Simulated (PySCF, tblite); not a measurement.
Isomers of C4H14N2SSi2, one GFN2-xTB conformer each. Single-point energies are computed at PBE0/pcSseg-1 (PySCF, gas phase, no added dispersion term), electronic only.

```tsv
SMILES	GFN2-xTB relative energy (kcal/mol)
CN[Si@H]1S[SiH2]CCN1C	0.0
CNC[Si@@H]1CC[Si@H](S)N1	33.4
CN[Si@@H]1CCN[Si@H]1SC	34.5
C=CC[Si@@](N)(S)N[SiH2]C	33.7
CN1CC[Si@@]1(N)CS[SiH3]	38.4
C=C[Si@@H](S[SiH2]N)N(C)C	29.5
```

Conformers: `[CH3:1][NH:2][Si@H:3]1[S:4][SiH2:5][CH2:6][CH2:7][N:8]1[CH3:9]` with C1–N2–Si3–S4 157°, N2–Si3–S4–Si5 96°, Si3–S4–Si5–C6 43°, S4–Si5–C6–C7 -12°, Si5–C6–C7–N8 -54°; `[CH3:1][NH:2][CH2:3][Si@@H:4]1[CH2:5][CH2:6][Si@H:7]([SH:8])[NH:9]1` with C1–N2–C3–Si4 180°, N2–C3–Si4–C5 -73°, C6–Si7–S8–H -50°, C3–Si4–C5–C6 -150°, Si4–C5–C6–Si7 35°, C5–C6–Si7–S8 97°, C6–Si7–N9–Si4 -3°; `[CH3:1][NH:2][Si@@H:3]1[CH2:4][CH2:5][NH:6][Si@H:7]1[S:8][CH3:9]` with C1–N2–Si3–C4 171°, N6–Si7–S8–C9 -62°, N2–Si3–C4–C5 -89°, Si3–C4–C5–N6 -43°, C4–C5–N6–Si7 51°, C5–N6–Si7–S8 -151°; `[CH2:1]=[CH:2][CH2:3][Si@@:4]([NH2:5])([SH:6])[NH:7][SiH2:8][CH3:9]` with C1–C2–C3–Si4 -101°, C2–C3–Si4–N5 -56°, C3–Si4–N5–H -65° and 153°, C3–Si4–S6–H -32°, C3–Si4–N7–Si8 -34°; `[CH3:1][N:2]1[CH2:3][CH2:4][Si@@:5]1([NH2:6])[CH2:7][S:8][SiH3:9]` with C4–Si5–N6–H -26° and 126°, C4–Si5–C7–S8 -158°, Si5–C7–S8–Si9 -72°; `[CH2:1]=[CH:2][Si@@H:3]([S:4][SiH2:5][NH2:6])[N:7]([CH3:8])[CH3:9]` with C1–C2–Si3–S4 103°, C2–Si3–S4–Si5 -54°, Si3–S4–Si5–N6 -167°, S4–Si5–N6–H -26° and -170°, C2–Si3–N7–C8 -155°.

**Question.** What does PBE0/pcSseg-1 give for the same structures?

**Answer.** 
```
                   SMILES  PBE0/pcSseg-1 E (Eh)  PBE0/pcSseg-1 (kcal/mol)  GFN2-xTB (kcal/mol)  point group
 C=CC[Si@@](N)(S)N[SiH2]C           -1246.86847                       0.0                 33.7           C1
    CN[Si@H]1S[SiH2]CCN1C           -1246.85376                       9.2                  0.0           C1
 CNC[Si@@H]1CC[Si@H](S)N1           -1246.84918                      12.1                 33.4           C1
C=C[Si@@H](S[SiH2]N)N(C)C           -1246.82226                      29.0                 29.5           C1
   CN[Si@@H]1CCN[Si@H]1SC           -1246.81917                      30.9                 34.5           C1
  CN1CC[Si@@]1(N)CS[SiH3]           -1246.81117                      36.0                 38.4           C1
```

GFN2-xTB puts CN[Si@H]1S[SiH2]CCN1C lowest instead; measured from each level's own lowest isomer, the values differ by up to 33.7 kcal/mol (C=CC[Si@@](N)(S)N[SiH2]C: 33.7 against 0.0). As drawn, the lowest has an S–H bond and a C=C bond outside aromatic rings, which the highest lacks; the highest has a four-membered ring, which the lowest lacks. Neighbours under 2.5 kcal/mol apart (C=C[Si@@H](S[SiH2]N)N(C)C and CN[Si@@H]1CCN[Si@H]1SC) can change places with a better method, another conformer or zero-point energy.

**Question.** Which frontier levels, dipoles and rotational constants go with these structures?

**Answer.** 
```csv
SMILES,"HOMO (eV, PBE0/pcSseg-1)",LUMO (eV),dipole (D),"A, B, C (MHz)"
C=CC[Si@@](N)(S)N[SiH2]C,-6.83,0.25,2.68,"1389, 539.1, 498.0"
CN[Si@H]1S[SiH2]CCN1C,-6.30,0.53,2.73,"1395, 841.2, 620.7"
CNC[Si@@H]1CC[Si@H](S)N1,-6.51,0.68,2.16,"2051, 432.8, 406.3"
C=C[Si@@H](S[SiH2]N)N(C)C,-6.39,-0.53,1.25,"1546, 597.2, 448.6"
CN[Si@@H]1CCN[Si@H]1SC,-6.41,0.15,2.60,"1453, 642.4, 510.3"
CN1CC[Si@@]1(N)CS[SiH3],-6.02,0.15,1.21,"1603, 645.2, 543.8"
```

**Question.** What happens when harmonic zero-point energies from GFN2-xTB frequencies are added?

**Answer.** 
| SMILES | ZPE (kcal/mol) | electronic (kcal/mol) | with ZPE (kcal/mol) |
| --- | --- | --- | --- |
| C=CC[Si@@](N)(S)N[SiH2]C | 108.6 | 0.0 | 0.0 |
| CN[Si@H]1S[SiH2]CCN1C | 113.2 | 9.2 | 13.8 |
| CNC[Si@@H]1CC[Si@H](S)N1 | 111.9 | 12.1 | 15.4 |
| C=C[Si@@H](S[SiH2]N)N(C)C | 110.0 | 29.0 | 30.4 |
| CN[Si@@H]1CCN[Si@H]1SC | 113.4 | 30.9 | 35.7 |
| CN1CC[Si@@]1(N)CS[SiH3] | 110.9 | 36.0 | 38.3 |

The zero-point energies span 4.8 kcal/mol. The order is unchanged.

Wall-clock times with 23 atoms in the input: PBE0/pcSseg-1 NMR shielding in PySCF (6 runs), 84 s to 3.2 min each. They ran on one thread of various Arm Neoverse and Intel Xeon processors. The hosts were shared, so the times are rough.
